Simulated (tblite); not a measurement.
Record of a relaxation.

Species: C3H9BCl2Si2.
Atom-mapped SMILES: `[CH2:1]=[CH:2][C@@H:3]([SiH3:4])[SiH2:5][B:6]([Cl:7])[Cl:8]` (hydrogens: H9, H10 on C1; H11 on C2; H12 on C3; H13, H14, H15 on Si4; H16, H17 on Si5)

Computed with GFN2-xTB (tblite), gas phase: L-BFGS steps from a force-field or distance-geometry start until the largest atomic force falls under 0.01 eV/Å. 10 of its 215 geometries are shown.

Step 0: E = -674.1585 eV, largest atomic force 2.802 eV/Å
```
atom  x, y, z in Å  |  force x, y, z in eV/Å
C1     -0.576    2.273   -0.407   -0.531   0.019  -0.077
C2     -1.177    1.134   -0.087    0.210   0.752  -0.048
C3     -0.473   -0.055    0.457   -0.830   0.321   0.679
Si4    -1.670   -1.486    0.416   -0.843  -1.278   0.317
Si5     1.006   -0.582   -0.533    1.051  -0.240  -0.247
B6      2.664    0.018    0.289    2.773  -0.381  -0.124
Cl7     3.842    1.067   -0.710   -1.191  -0.974   1.308
Cl8     3.494   -1.094    1.538   -0.860   1.447  -1.201
H9      0.499    2.420   -0.297   -0.540   0.061  -0.114
H10    -1.225    3.067   -0.784    0.706  -0.025   0.110
H11    -2.258    1.061   -0.216    0.299   0.066   0.038
H12    -0.189    0.147    1.508   -0.006  -0.044  -0.443
H13    -0.979   -2.702   -0.050   -0.309   0.044   0.154
H14    -2.771   -1.256   -0.534    0.097   0.027   0.166
H15    -2.165   -1.726    1.785   -0.071   0.040  -0.210
H16     1.043   -2.063   -0.440    0.219   0.157  -0.224
H17     0.927   -0.212   -1.945   -0.172   0.009  -0.083
```

Step 24: E = -674.9320 eV, largest atomic force 0.223 eV/Å
```
atom  x, y, z in Å  |  force x, y, z in eV/Å
C1     -0.491    2.226   -0.395   -0.108  -0.046   0.098
C2     -1.135    1.107   -0.100    0.113   0.048  -0.113
C3     -0.505   -0.172    0.376   -0.030   0.070  -0.024
Si4    -1.806   -1.587    0.474    0.056   0.089   0.025
Si5     1.097   -0.584   -0.618   -0.117  -0.171  -0.083
B6      2.818    0.024    0.183   -0.043   0.017  -0.047
Cl7     3.828    1.225   -0.524   -0.035   0.026   0.021
Cl8     3.438   -0.771    1.581   -0.011   0.033   0.045
H9      0.585    2.335   -0.330   -0.167  -0.110   0.060
H10    -1.034    3.110   -0.691    0.071  -0.031  -0.059
H11    -2.216    1.081   -0.225    0.162   0.087   0.089
H12    -0.170    0.013    1.404   -0.021  -0.047   0.000
H13    -1.200   -2.875    0.144   -0.016   0.016   0.007
H14    -2.925   -1.306   -0.437    0.114  -0.031   0.019
H15    -2.345   -1.640    1.841    0.020   0.014  -0.045
H16     1.173   -2.058   -0.698   -0.005   0.025  -0.014
H17     0.880   -0.116   -1.994    0.018   0.012   0.021
```

Step 48: E = -674.9892 eV, largest atomic force 0.092 eV/Å
```
atom  x, y, z in Å  |  force x, y, z in eV/Å
C1     -0.364    2.189   -0.329   -0.023  -0.009   0.073
C2     -1.048    1.090   -0.063    0.000   0.017  -0.084
C3     -0.458   -0.223    0.353    0.014   0.019   0.014
Si4    -1.787   -1.587    0.498   -0.041  -0.011   0.001
Si5     1.052   -0.680   -0.752    0.053  -0.048  -0.058
B6      2.670    0.069    0.138    0.000   0.002  -0.001
Cl7     3.560    1.404   -0.485    0.022   0.003  -0.028
Cl8     3.186   -0.530    1.674   -0.025  -0.014  -0.024
H9      0.711    2.229   -0.251   -0.013   0.011   0.009
H10    -0.854    3.105   -0.616    0.019  -0.014  -0.003
H11    -2.125    1.113   -0.171   -0.034   0.026   0.025
H12    -0.050   -0.087    1.360    0.030  -0.007   0.038
H13    -1.200   -2.913    0.336    0.027  -0.014   0.021
H14    -2.800   -1.367   -0.532   -0.028  -0.017  -0.039
H15    -2.416   -1.499    1.820   -0.023   0.019  -0.001
H16     1.107   -2.147   -0.888    0.028   0.045   0.037
H17     0.809   -0.155   -2.103   -0.006  -0.008   0.019
```

Step 71: E = -675.0181 eV, largest atomic force 0.130 eV/Å
```
atom  x, y, z in Å  |  force x, y, z in eV/Å
C1     -0.330    2.206   -0.177    0.042   0.028  -0.022
C2     -1.031    1.098   -0.025   -0.042  -0.091   0.031
C3     -0.461   -0.240    0.332    0.069  -0.057  -0.002
Si4    -1.799   -1.595    0.468    0.014   0.037  -0.014
Si5     1.026   -0.688   -0.816   -0.027   0.028   0.050
B6      2.629    0.145    0.024    0.070   0.025  -0.069
Cl7     3.623    1.399   -0.628   -0.096  -0.087   0.006
Cl8     3.057   -0.420    1.598    0.020   0.036   0.005
H9      0.741    2.216   -0.062    0.049   0.045   0.026
H10    -0.793    3.146   -0.425   -0.002   0.018   0.010
H11    -2.103    1.143   -0.156   -0.069  -0.020  -0.027
H12    -0.023   -0.155    1.334    0.012   0.014  -0.010
H13    -1.158   -2.901    0.629   -0.036   0.041   0.023
H14    -2.628   -1.582   -0.739    0.000  -0.007   0.015
H15    -2.624   -1.290    1.645   -0.012  -0.034  -0.057
H16     1.176   -2.152   -0.816   -0.009  -0.033   0.014
H17     0.690   -0.317   -2.195    0.017   0.056   0.020
```

Step 95: E = -675.0707 eV, largest atomic force 0.068 eV/Å
```
atom  x, y, z in Å  |  force x, y, z in eV/Å
C1     -0.292    2.202    0.129   -0.023  -0.016  -0.015
C2     -0.974    1.074    0.028   -0.006   0.021  -0.023
C3     -0.461   -0.287    0.377    0.010  -0.005  -0.019
Si4    -1.853   -1.592    0.408    0.021  -0.025  -0.016
Si5     1.000   -0.731   -0.801    0.006  -0.006   0.050
B6      2.643    0.185   -0.149   -0.006   0.047  -0.030
Cl7     3.591    1.226   -1.140   -0.004   0.006  -0.017
Cl8     3.181   -0.011    1.476   -0.006  -0.019   0.027
H9      0.727    2.235    0.481    0.006  -0.043   0.039
H10    -0.731    3.147   -0.139    0.012   0.052   0.012
H11    -1.991    1.117   -0.340   -0.019   0.003  -0.065
H12    -0.032   -0.231    1.383    0.045  -0.033  -0.016
H13    -1.374   -2.769    1.132   -0.006   0.003  -0.001
H14    -2.218   -1.961   -0.962   -0.009   0.034   0.029
H15    -3.028   -1.038    1.091    0.037  -0.007  -0.006
H16     1.169   -2.193   -0.807   -0.017  -0.017   0.033
H17     0.639   -0.360   -2.176   -0.041   0.005   0.017
```

Step 119: E = -675.1324 eV, largest atomic force 0.414 eV/Å
```
atom  x, y, z in Å  |  force x, y, z in eV/Å
C1     -0.361    2.185    0.452   -0.058  -0.335  -0.097
C2     -0.823    1.074   -0.117    0.201   0.349   0.098
C3     -0.422   -0.282    0.344   -0.017  -0.027  -0.121
Si4    -1.874   -1.518    0.416   -0.010  -0.119   0.030
Si5     1.009   -0.873   -0.806   -0.059  -0.024  -0.200
B6      2.583    0.250   -0.357    0.000  -0.027  -0.004
Cl7     3.377    1.320   -1.441   -0.032  -0.007  -0.042
Cl8     3.163    0.230    1.257    0.102   0.022   0.163
H9      0.307    2.124    1.306   -0.181   0.084  -0.172
H10    -0.606    3.174    0.104   -0.047  -0.046   0.015
H11    -1.470    1.113   -0.991    0.103   0.054   0.197
H12     0.017   -0.171    1.342   -0.050  -0.113  -0.003
H13    -1.430   -2.722    1.131   -0.030   0.121   0.007
H14    -2.248   -1.912   -0.941   -0.024   0.047  -0.060
H15    -3.048   -0.934    1.077    0.104   0.020   0.014
H16     1.187   -2.313   -0.556    0.054   0.046  -0.009
H17     0.633   -0.735   -2.231   -0.057  -0.046   0.184
```

Step 143: E = -675.1823 eV, largest atomic force 0.058 eV/Å
```
atom  x, y, z in Å  |  force x, y, z in eV/Å
C1     -0.530    2.195    0.494   -0.011  -0.035  -0.008
C2     -0.750    1.069   -0.166   -0.021   0.039  -0.024
C3     -0.361   -0.284    0.312   -0.044   0.009   0.025
Si4    -1.873   -1.446    0.377   -0.052  -0.022   0.014
Si5     1.081   -0.956   -0.760    0.044  -0.018  -0.016
B6      2.658    0.183   -0.356    0.001   0.019  -0.019
Cl7     3.305    1.295   -1.497    0.011   0.012   0.004
Cl8     3.375    0.184    1.211   -0.003  -0.004  -0.017
H9     -0.042    2.199    1.455    0.003   0.000  -0.008
H10    -0.833    3.155    0.110   -0.003  -0.006  -0.004
H11    -1.249    1.099   -1.128    0.045  -0.004   0.026
H12     0.021   -0.185    1.333    0.021  -0.018   0.028
H13    -1.429   -2.727    0.930   -0.041   0.022   0.009
H14    -2.432   -1.648   -0.961    0.029   0.026   0.005
H15    -2.894   -0.834    1.235    0.032  -0.035  -0.011
H16     1.288   -2.376   -0.433   -0.013   0.019   0.022
H17     0.659   -0.911   -2.166    0.002  -0.003  -0.026
```

Step 166: E = -675.1898 eV, largest atomic force 0.028 eV/Å
```
atom  x, y, z in Å  |  force x, y, z in eV/Å
C1     -0.597    2.174    0.567   -0.023  -0.013  -0.008
C2     -0.687    1.069   -0.154   -0.007  -0.012   0.006
C3     -0.331   -0.292    0.326    0.003  -0.024   0.010
Si4    -1.885   -1.405    0.353   -0.018   0.013  -0.014
Si5     1.107   -0.998   -0.733    0.003  -0.005  -0.006
B6      2.669    0.194   -0.439   -0.003  -0.001   0.013
Cl7     3.237    1.298   -1.627    0.002   0.013  -0.008
Cl8     3.456    0.240    1.093    0.007   0.005  -0.008
H9     -0.243    2.157    1.586    0.011  -0.001   0.003
H10    -0.882    3.136    0.179    0.017   0.012  -0.005
H11    -1.050    1.121   -1.173   -0.002   0.000   0.008
H12     0.031   -0.211    1.357    0.005   0.000   0.008
H13    -1.543   -2.704    0.933    0.016   0.011  -0.005
H14    -2.382   -1.576   -1.012   -0.008  -0.001  -0.003
H15    -2.911   -0.753    1.172    0.003   0.000  -0.003
H16     1.346   -2.385   -0.306   -0.013   0.011   0.005
H17     0.658   -1.053   -2.132    0.006  -0.008   0.008
```

Step 190: E = -675.1934 eV, largest atomic force 0.052 eV/Å
```
atom  x, y, z in Å  |  force x, y, z in eV/Å
C1     -0.564    2.162    0.599    0.006   0.015   0.019
C2     -0.644    1.066   -0.136   -0.037  -0.035  -0.012
C3     -0.342   -0.308    0.345    0.003  -0.003  -0.006
Si4    -1.914   -1.395    0.300    0.019   0.016  -0.008
Si5     1.121   -1.036   -0.664    0.007  -0.001  -0.012
B6      2.640    0.230   -0.477    0.004   0.006  -0.005
Cl7     3.029    1.365   -1.712   -0.002  -0.003   0.018
Cl8     3.560    0.329    0.976    0.000   0.002  -0.004
H9     -0.267    2.125    1.636    0.015   0.007  -0.004
H10    -0.793    3.136    0.204   -0.004  -0.005   0.006
H11    -0.954    1.138   -1.172    0.007  -0.011  -0.001
H12    -0.021   -0.246    1.390    0.011   0.007  -0.010
H13    -1.586   -2.717    0.833   -0.006   0.007  -0.006
H14    -2.407   -1.506   -1.072    0.006   0.001  -0.008
H15    -2.933   -0.755    1.135   -0.030   0.005   0.017
H16     1.383   -2.382   -0.133    0.008   0.007  -0.011
H17     0.687   -1.194   -2.061   -0.006  -0.016   0.026
```

Step 214: E = -675.1958 eV, largest atomic force 0.009 eV/Å
```
atom  x, y, z in Å  |  force x, y, z in eV/Å
C1     -0.495    2.148    0.601   -0.002   0.000  -0.001
C2     -0.639    1.052   -0.124    0.001   0.003   0.000
C3     -0.350   -0.327    0.353   -0.008   0.000   0.000
Si4    -1.934   -1.394    0.275    0.001   0.004   0.008
Si5     1.126   -1.053   -0.640    0.001  -0.001   0.006
B6      2.600    0.271   -0.485    0.001  -0.001  -0.001
Cl7     2.886    1.452   -1.703    0.002   0.005   0.000
Cl8     3.567    0.381    0.935    0.001   0.000  -0.002
H9     -0.150    2.109    1.622    0.000   0.001   0.002
H10    -0.718    3.127    0.211    0.000   0.002   0.000
H11    -0.987    1.127   -1.147   -0.001  -0.005   0.003
H12    -0.037   -0.271    1.401    0.003  -0.002  -0.005
H13    -1.628   -2.731    0.783   -0.004   0.003  -0.005
H14    -2.406   -1.466   -1.107    0.002  -0.006  -0.004
H15    -2.964   -0.765    1.107    0.006  -0.001  -0.001
H16     1.433   -2.370   -0.067   -0.002  -0.003   0.000
H17     0.688   -1.278   -2.025   -0.001   0.001   0.000
```

Problem. Summarise the path.

Solution. The energy falls by 1.0372 eV from step 0 to step 214; nine tenths of that is first reached at step 106. It rises by more than 0.2 meV at step 119. The largest force goes from 2.802 to 0.009 eV/Å. Among the bonds B6–Cl7 changes most, from 1.867 to 1.721 Å; the atoms move by 1.090 Å rms after alignment.

Problem. Follow the three bonds and two angles with the largest change from start to end.

Solution. 
```json
{"step": "0", "E above end (eV)": "1.0372", "largest force (eV/Å)": "2.802", "B6–Cl7 (Å)": "1.867", "B6–Cl8 (Å)": "1.867", "C3–Si5 (Å)": "1.856", "B6–Si5–H16 (°)": "105.1", "Si4–C3–Si5 (°)": "106.4"}
{"step": "9", "E above end (eV)": "0.3494", "largest force (eV/Å)": "0.247", "B6–Cl7 (Å)": "1.715", "B6–Cl8 (Å)": "1.725", "C3–Si5 (Å)": "1.923", "B6–Si5–H16 (°)": "102.0", "Si4–C3–Si5 (°)": "108.6"}
{"step": "19", "E above end (eV)": "0.2892", "largest force (eV/Å)": "0.180", "B6–Cl7 (Å)": "1.721", "B6–Cl8 (Å)": "1.729", "C3–Si5 (Å)": "1.925", "B6–Si5–H16 (°)": "105.7", "Si4–C3–Si5 (°)": "112.6"}
{"step": "28", "E above end (eV)": "0.2465", "largest force (eV/Å)": "0.151", "B6–Cl7 (Å)": "1.722", "B6–Cl8 (Å)": "1.728", "C3–Si5 (Å)": "1.931", "B6–Si5–H16 (°)": "107.0", "Si4–C3–Si5 (°)": "116.7"}
{"step": "37", "E above end (eV)": "0.2243", "largest force (eV/Å)": "0.108", "B6–Cl7 (Å)": "1.722", "B6–Cl8 (Å)": "1.728", "C3–Si5 (Å)": "1.930", "B6–Si5–H16 (°)": "110.2", "Si4–C3–Si5 (°)": "116.1"}
{"step": "47", "E above end (eV)": "0.2075", "largest force (eV/Å)": "0.094", "B6–Cl7 (Å)": "1.721", "B6–Cl8 (Å)": "1.728", "C3–Si5 (Å)": "1.926", "B6–Si5–H16 (°)": "112.5", "Si4–C3–Si5 (°)": "114.8"}
{"step": "56", "E above end (eV)": "0.1989", "largest force (eV/Å)": "0.115", "B6–Cl7 (Å)": "1.719", "B6–Cl8 (Å)": "1.730", "C3–Si5 (Å)": "1.927", "B6–Si5–H16 (°)": "111.5", "Si4–C3–Si5 (°)": "114.6"}
{"step": "65", "E above end (eV)": "0.1864", "largest force (eV/Å)": "0.095", "B6–Cl7 (Å)": "1.716", "B6–Cl8 (Å)": "1.729", "C3–Si5 (Å)": "1.926", "B6–Si5–H16 (°)": "109.0", "Si4–C3–Si5 (°)": "114.9"}
{"step": "74", "E above end (eV)": "0.1663", "largest force (eV/Å)": "0.170", "B6–Cl7 (Å)": "1.732", "B6–Cl8 (Å)": "1.723", "C3–Si5 (Å)": "1.927", "B6–Si5–H16 (°)": "110.6", "Si4–C3–Si5 (°)": "115.2"}
{"step": "84", "E above end (eV)": "0.1395", "largest force (eV/Å)": "0.089", "B6–Cl7 (Å)": "1.720", "B6–Cl8 (Å)": "1.721", "C3–Si5 (Å)": "1.922", "B6–Si5–H16 (°)": "111.6", "Si4–C3–Si5 (°)": "114.2"}
{"step": "93", "E above end (eV)": "0.1269", "largest force (eV/Å)": "0.067", "B6–Cl7 (Å)": "1.719", "B6–Cl8 (Å)": "1.724", "C3–Si5 (Å)": "1.926", "B6–Si5–H16 (°)": "111.8", "Si4–C3–Si5 (°)": "113.6"}
{"step": "102", "E above end (eV)": "0.1113", "largest force (eV/Å)": "0.147", "B6–Cl7 (Å)": "1.717", "B6–Cl8 (Å)": "1.725", "C3–Si5 (Å)": "1.923", "B6–Si5–H16 (°)": "112.6", "Si4–C3–Si5 (°)": "113.3"}
{"step": "112", "E above end (eV)": "0.0921", "largest force (eV/Å)": "0.155", "B6–Cl7 (Å)": "1.716", "B6–Cl8 (Å)": "1.725", "C3–Si5 (Å)": "1.926", "B6–Si5–H16 (°)": "111.5", "Si4–C3–Si5 (°)": "113.2"}
{"step": "121", "E above end (eV)": "0.0543", "largest force (eV/Å)": "0.128", "B6–Cl7 (Å)": "1.720", "B6–Cl8 (Å)": "1.722", "C3–Si5 (Å)": "1.929", "B6–Si5–H16 (°)": "114.3", "Si4–C3–Si5 (°)": "113.1"}
{"step": "130", "E above end (eV)": "0.0272", "largest force (eV/Å)": "0.108", "B6–Cl7 (Å)": "1.721", "B6–Cl8 (Å)": "1.722", "C3–Si5 (Å)": "1.925", "B6–Si5–H16 (°)": "113.1", "Si4–C3–Si5 (°)": "114.2"}
{"step": "140", "E above end (eV)": "0.0152", "largest force (eV/Å)": "0.089", "B6–Cl7 (Å)": "1.720", "B6–Cl8 (Å)": "1.722", "C3–Si5 (Å)": "1.923", "B6–Si5–H16 (°)": "113.0", "Si4–C3–Si5 (°)": "113.7"}
{"step": "149", "E above end (eV)": "0.0089", "largest force (eV/Å)": "0.068", "B6–Cl7 (Å)": "1.721", "B6–Cl8 (Å)": "1.724", "C3–Si5 (Å)": "1.924", "B6–Si5–H16 (°)": "113.6", "Si4–C3–Si5 (°)": "113.9"}
{"step": "158", "E above end (eV)": "0.0073", "largest force (eV/Å)": "0.027", "B6–Cl7 (Å)": "1.720", "B6–Cl8 (Å)": "1.723", "C3–Si5 (Å)": "1.921", "B6–Si5–H16 (°)": "113.2", "Si4–C3–Si5 (°)": "114.0"}
{"step": "167", "E above end (eV)": "0.0059", "largest force (eV/Å)": "0.028", "B6–Cl7 (Å)": "1.719", "B6–Cl8 (Å)": "1.723", "C3–Si5 (Å)": "1.920", "B6–Si5–H16 (°)": "113.3", "Si4–C3–Si5 (°)": "113.6"}
{"step": "177", "E above end (eV)": "0.0049", "largest force (eV/Å)": "0.020", "B6–Cl7 (Å)": "1.720", "B6–Cl8 (Å)": "1.723", "C3–Si5 (Å)": "1.920", "B6–Si5–H16 (°)": "113.7", "Si4–C3–Si5 (°)": "114.1"}
{"step": "186", "E above end (eV)": "0.0037", "largest force (eV/Å)": "0.048", "B6–Cl7 (Å)": "1.719", "B6–Cl8 (Å)": "1.723", "C3–Si5 (Å)": "1.920", "B6–Si5–H16 (°)": "114.4", "Si4–C3–Si5 (°)": "113.4"}
{"step": "195", "E above end (eV)": "0.0017", "largest force (eV/Å)": "0.026", "B6–Cl7 (Å)": "1.721", "B6–Cl8 (Å)": "1.721", "C3–Si5 (Å)": "1.920", "B6–Si5–H16 (°)": "114.3", "Si4–C3–Si5 (°)": "113.6"}
{"step": "205", "E above end (eV)": "0.0003", "largest force (eV/Å)": "0.026", "B6–Cl7 (Å)": "1.721", "B6–Cl8 (Å)": "1.721", "C3–Si5 (Å)": "1.920", "B6–Si5–H16 (°)": "114.2", "Si4–C3–Si5 (°)": "113.8"}
{"step": "214", "E above end (eV)": "0.0000", "largest force (eV/Å)": "0.009", "B6–Cl7 (Å)": "1.721", "B6–Cl8 (Å)": "1.722", "C3–Si5 (Å)": "1.921", "B6–Si5–H16 (°)": "114.3", "Si4–C3–Si5 (°)": "113.9"}
```

What follows is the cost of the whole relaxation. On an Arm Neoverse V1 with one thread, shared host with 32 logical CPUs at a one-minute load of 9.3, this took 2.4 s of wall time.
